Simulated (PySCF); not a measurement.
What settings do to a single point of [TaOCl4]−

The sound run of [TaOCl4]− (singlet) uses PySCF 2.14.0, RKS PBE, Ta def2-SVP with ECP60, O def2-SVP, Cl def2-SVP; non-relativistic Hamiltonian with scalar-relativistic core potentials where named; density fitting; no spin-orbit coupling, grid (50, 194), threshold 1e-8 Eh and 55 cycles, at the relaxed geometry:

```xyz
6

Ta    0.0000    0.0000    0.2354
O     0.0000    0.0000    1.9930
Cl    0.0000    0.0000   -2.2998
Cl    2.3639    0.0000    0.1066
Cl   -1.1820    2.0472    0.1066
Cl   -1.1820   -2.0472    0.1066
```

There Ta1 has a Mulliken charge of 0.56 e and the dipole about the centre of mass is 1.01 D. Each run below changes one thing and starts from free metal ions and neutral atoms unless it says otherwise; with 55 cycles, smearing, a level shift and second-order steps follow where DIIS fails, and their cycles count. Energy shifts count from the sound run.

```
                                               change    outcome  cycles  energy shift (eV)  largest force component (eV/Å)  charge on Ta1 (e)  dipole about the centre of mass (D)
start from the bare core Hamiltonian, limit 72 cycles  converged      18             0.0000                            0.01               0.56                                 1.01
```

(1) One further run converged with energy shift (eV) -0.0213, largest force component (eV/Å) 0.07, charge on Ta1 (e) 0.56, dipole about the centre of mass (D) 1.01. Which change was it?
A. Cl6 put 1.1 Å from Ta1, limit 58 cycles
B. grid (40, 110)
C. all coordinates × 1.05

(2) And the other changes listed?

Unsound on purpose, so not properties of the compound: Cl6 put 1.1 Å from Ta1, limit 58 cycles.

Forces carry noise of the integration grid, about 0.01 to 0.03 eV/Å.

## Answers

(1) B.

(2) 
| change | outcome | cycles | energy shift (eV) | largest force component (eV/Å) | charge on Ta1 (e) | dipole about the centre of mass (D) |
| --- | --- | --- | --- | --- | --- | --- |
| Cl6 put 1.1 Å from Ta1, limit 58 cycles | converged | 14 | 108.79 | 381.16 | -1.02 | 6.32 |
| all coordinates × 1.05 | converged | 15 | 0.55 | 3.73 | 0.64 | 1.09 |

Time and hardware: 6 timed runs behind this (inputs of 6 atoms) needed 4.9 to 29 s of wall time each (median 6.4 s), on 2 threads of Arm Neoverse V2. The hosts were shared with other jobs.
